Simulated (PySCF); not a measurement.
Ligands exchanged one at a time, In OCH3-C2H5. Gas-phase values, no solvent. One relaxed conformer stands for each flexible species; it need not be the lowest. Strings in code marks are SMILES.

The HOMO–LUMO gap from two functionals at the same geometries (CAM-B3LYP-D3(BJ)/def2-SVP), both in PySCF: PBE-D3(BJ)/def2-TZVP and CAM-B3LYP-D3(BJ)/def2-TZVP. 

```json
[
 {"species": "0 of 3 OCH3 replaced by C2H5 (`C[O][In]([O]C)[O]C`)", "PBE-D3(BJ)/def2-TZVP (eV)": "3.25", "CAM-B3LYP-D3(BJ)/def2-TZVP (eV)": "8.15"},
 {"species": "1 of 3 OCH3 replaced by C2H5", "PBE-D3(BJ)/def2-TZVP (eV)": "3.72", "CAM-B3LYP-D3(BJ)/def2-TZVP (eV)": "8.43"},
 {"species": "2 of 3 OCH3 replaced by C2H5", "PBE-D3(BJ)/def2-TZVP (eV)": "3.84", "CAM-B3LYP-D3(BJ)/def2-TZVP (eV)": "7.98"},
 {"species": "3 of 3 OCH3 replaced by C2H5 (`C[CH2][In]([CH2]C)[CH2]C`)", "PBE-D3(BJ)/def2-TZVP (eV)": "3.71", "CAM-B3LYP-D3(BJ)/def2-TZVP (eV)": "7.59"}
]
```

Over these rows, drawn at random from the members with no instability flagged (it was tested for open shells, ions and some series alone), PBE minus CAM-B3LYP-D3(BJ): mean -4.41 eV, from -4.90 eV to -3.88 eV.
